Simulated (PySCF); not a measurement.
**Mn(II): octahedral complexes compared**

All values are computed with PySCF: state-averaged CASSCF of the d shell with SC-NEVPT2, spin-free X2C, triple-zeta basis on the metal and double-zeta on the ligands, mean-field spin-orbit coupling; DFT geometries.

```tsv
complex	point group	M–L / Å	L–M–L / ° (cis)	solvent
[Mn(NH3)6]2+	S6	2.29	89–91	water
[Mn(NCH)6]2+	C1	2.23	90	water
[Mn(NCS)6]4-	C2	2.23	90	water
[MnF6]4-	Oh	2.17	90	water
[MnCl6]4-	Oh	2.62	90	water
[Mn(H2O)6]2+	Th	2.16	90	water
```

**Question.** Rank by 10Dq at CASSCF level, lowest first.
A. [MnCl6]4-
B. [Mn(NCH)6]2+
C. [Mn(H2O)6]2+
D. [Mn(NH3)6]2+
E. [Mn(NCS)6]4-
F. [MnF6]4-

**Answer.** A (4171 cm⁻¹), F (6429 cm⁻¹), C (7420 cm⁻¹), E (7778 cm⁻¹), B (8152 cm⁻¹), D (8624 cm⁻¹).

**Question.** What are the ground states and moments?

**Answer.** 
```
     complex  shell  ground state (NEVPT2)  total orbital splitting (CASSCF fit) / cm⁻¹  μeff(300 K) / μB
[Mn(NH3)6]2+     d5        6Ag (from 6A1g)                                         8706              5.92
[Mn(NCH)6]2+     d5              6A1g-like                                         8171              5.92
[Mn(NCS)6]4-     d5         6A (from 6A1g)                                         7801              5.92
    [MnF6]4-     d5                   6A1g                                         6429              5.92
   [MnCl6]4-     d5                   6A1g                                         4171              5.92
[Mn(H2O)6]2+     d5                    6Ag                                         7420              5.92
```

In [Mn(NH3)6]2+, [Mn(NCH)6]2+, [Mn(NCS)6]4- the symmetry is lower than cubic, so the total splitting isn't 10Dq alone: it holds the effect of the lower symmetry too.

Time and hardware: 6 timed runs behind this (inputs of 7 to 25 atoms) took 16 s to 2.7 min of wall time each (median 32 s), on one thread of various Arm Neoverse and Intel Xeon processors. The hosts were shared, so the times are rough.
